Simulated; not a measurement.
Reactions of `F[SiH2][CH2][SnH2][F]`.

Computed with an electronic-structure code on PBE0-D4/def2-TZVP structures; ΔE is electronic, products minus reactants. CCSD(T)/CBS is the MP2 limit (def2-TZVPP, def2-QZVPP) plus CCSD(T) − MP2 in def2-TZVPP, frozen cores. This one scheme is used for every species. Functionals use def2-TZVPP. B3LYP here is the variant with VWN-RPA as its local correlation; programs differ in this. def2 core potentials past Kr. For Ge, Sn outer-core shells are correlated without core-valence functions, which leaves a few kJ/mol of doubt a bond. Scalar relativity is left out up to krypton. Each species was taken in one conformer, which may not be the lowest.

```csv
reaction,CCSD/CBS(def2) (kJ/mol),PBE-D4 (kJ/mol),MP2/CBS(def2) (kJ/mol),B3LYP-D4 (kJ/mol)
`F[SiH2][CH2][SnH2][F]` + `COC(C)C` → `CC(C)[O][SnH2][F]` + `CC[SiH2]F`,-63,-61,-66,-63
`F[SiH2][CH2][SnH2][F]` + CH₃OH → `C[O][SnH2][F]` + `C[SiH2]F`,-26,-28,-25,-33
`F[SiH2][CH2][SnH2][F]` + `BO[SiH2]C` → `C[SiH2]O[SiH2]F` + `B[CH2][SnH2][F]`,-8,-1,-9,-6
`F[SiH2][CH2][SnH2][F]` + `BS[SiH3]` → `F[SiH2]S[SiH3]` + `B[CH2][SnH2][F]`,7,5,5,6
`F[SiH2][CH2][SnH2][F]` + H–F → `FC[SiH2]F` + `[F][SnH3]`,130,111,151,107
`F[SiH2][CH2][SnH2][F]` + `[F][GeH2][Cl]` → `F[SiH2][GeH]([F])[Cl]` + `[CH3][SnH2][F]`,15,0,20,4
`F[SiH2][CH2][SnH2][F]` + `F[SiH](Cl)Cl` → `F[SiH2][SiH](Cl)Cl` + `F[CH2][SnH2][F]`,299,258,317,274
`F[SiH2][CH2][SnH2][F]` + `CF` → `[F][SnH2][F]` + `CC[SiH2]F`,-101,-102,-104,-102
`F[SiH2][CH2][SnH2][F]` + `F[SiH2]F` → `F[SiH2][SiH2]F` + `F[CH2][SnH2][F]`,315,272,336,290
`F[SiH2][CH2][SnH2][F]` + `CC(O)S` → `OC(S)[SiH2]F` + `C[CH2][SnH2][F]`,39,28,40,30
```

Give the CCSD(T)/CBS values in the same order. (An estimate is asked.)

Computed: -64, -26, -7, 8, 134, 15, 298, -100, 315, 39 kJ/mol.

Largest T1 diagnostic: 0.014, for `[F][SnH2][F]`.

Wall-clock times of runs on species here (2 to 15 atoms): PBE-D4/def2-TZVPP single point (28 runs), 0.2 to 14 s each on 2 to 4 threads, plus one NVIDIA H100 GPU for one of the runs; PBE0-D4/def2-TZVP vibrational analysis (22 runs), 1.2 s to 8.5 min each on 2 to 4 threads, plus one NVIDIA H100 GPU for one of the runs. They ran on various AMD EPYC, Arm Neoverse and Intel Xeon processors (where recorded). Some hosts and some GPUs were shared with other jobs. The program was a development build.
